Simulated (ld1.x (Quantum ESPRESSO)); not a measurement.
# Which change was made? (Po, TM)

ld1.x (Quantum ESPRESSO) 7.5 input, shortened:

```
&input
   title='Po', zed=84., rel=1, dft='PBE', iswitch=3,
   config='[Xe] 4f14 5d10 6s2 6p4'
 /
 &inputp
   pseudotype=2, tm=.true., lloc=1,
   nlcc=.true.
 /
2
6S  1  0   2.00   0.00  1.50  1.50  0.0
6P  2  1   4.00   0.00  2.10  2.10  0.0
 &test
   configts(1)='6s2 6p4'
 /
```

Cutoffs, loose and tight: the cutoffs (Ry, on a coarse ladder) from which the occupation-weighted sum of valence levels, in a spherical-Bessel basis at the reference potential, stays within 10 and 1 mRy of its value at 400 Ry. They do not see the model core or the augmentation charge, which bear on the density cutoff. Test errors are all-electron minus pseudo excitation energies from the reference, over the configurations 6s2 6p3; 6s2 6p2; 6s2 6p1; 6s2 6p3.5; 6s0 6p6; 6s1 6p5; 6s2 6p0; variants that change the core or the reference have their own tests.

The base gives: outcome: generated; cutoff, loose: 60 Ry; cutoff, tight: 140 Ry; bound ghosts: none; largest test error (meV): -426.

(1) After one change the result is: outcome: generated; cutoff, loose: 30 Ry; cutoff, tight: 50 Ry; bound ghosts: none; largest test error (meV): -464. Which change was it?
A. all radii but the core radius scaled by about 1.29 (s 1.94, p 2.70 bohr)
B. reference 6s1 6p5
C. local potential all-electron potential smoothed inside 1.70 bohr (lloc = -2)

Results:

(1) A. The others give: reference 6s1 6p5 → outcome: generated; cutoff, loose: 40 Ry; cutoff, tight: 110 Ry; bound ghosts: none; largest test error (meV): -307 | local potential all-electron potential smoothed inside 1.70 bohr (lloc = -2) → outcome: generated; cutoff, loose: 55 Ry; cutoff, tight: 140 Ry; bound ghosts: d; largest test error (meV): -343.

Cost: 4 timed runs behind this took 1.5 to 2.2 s of wall time each, on one thread (processor not recorded).
